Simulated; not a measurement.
Ionisation ladder of zinc, from Zn XXIII to Zn XXX. Each ion is in the ground configuration listed by NIST, and IE = E(next ion) - E(this ion), with E = 0 for the bare nucleus. Method: Dirac Kohn-Sham, PBE, spin-unpolarised, spherical densities, point nucleus; open shells are shared between the two j in proportion to 2j + 1; computed with a radial shooting solver on a logarithmic mesh with Libxc functionals.

species,configuration,E (hartree),"IE, Delta-SCF (eV)",<r> HOMO (bohr),"IE, NIST (eV)",kind,error (eV)
Zn XXIII,[He] 2s2 2p4,-1427.81966,2096.5,0.189,2085,semi-emp.,+11.5
Zn XXIV,[He] 2s2 2p3,-1350.77479,2219.7,0.186,2214,semi-emp.,+5.7
Zn XXV,[He] 2s2 2p2,-1269.20221,2344.8,0.183,2358,semi-emp.,-13.2
Zn XXVI,[He] 2s2 2p1,-1183.03223,2471.4,0.181,2492,semi-emp.,-20.1
Zn XXVII,[He] 2s2,-1092.21080,2675.5,0.207,2670,semi-emp.,+5.6
Zn XXVIII,[He] 2s1,-993.88848,2778.9,0.205,2782.0,theory,-3.1
Zn XXIX,[He],-891.76722,11918.4,0.0499,11864.9,theory,+53.5
Zn XXX,1s1,-453.77396,12347.8,0.0493,12388.9,theory,-41.1

Reference values: NIST Atomic Spectra Database (exp. = measured, semi-emp. = semi-empirical, theory = theoretical value adopted there). Errors are taken from the NIST values before rounding. The ionisation energy per charge of the ion left behind rises most, in proportion, at Zn XXIX ([He]), from 99.245 to 410.98 eV. Against the entries that are not theoretical the mean signed error is -0.1 % and the largest -0.8 %. Spin polarisation and multiplet splitting are left out, so open shells lie too high by an amount that depends on their filling.

Beside tabulated values, note that spin-unpolarised runs miss the spin-polarisation part of the exchange energy of open shells.

Timing: 8 timed runs behind this needed 0.02 to 0.04 s of wall time each (median 0.03 s), on one thread (processor not recorded).
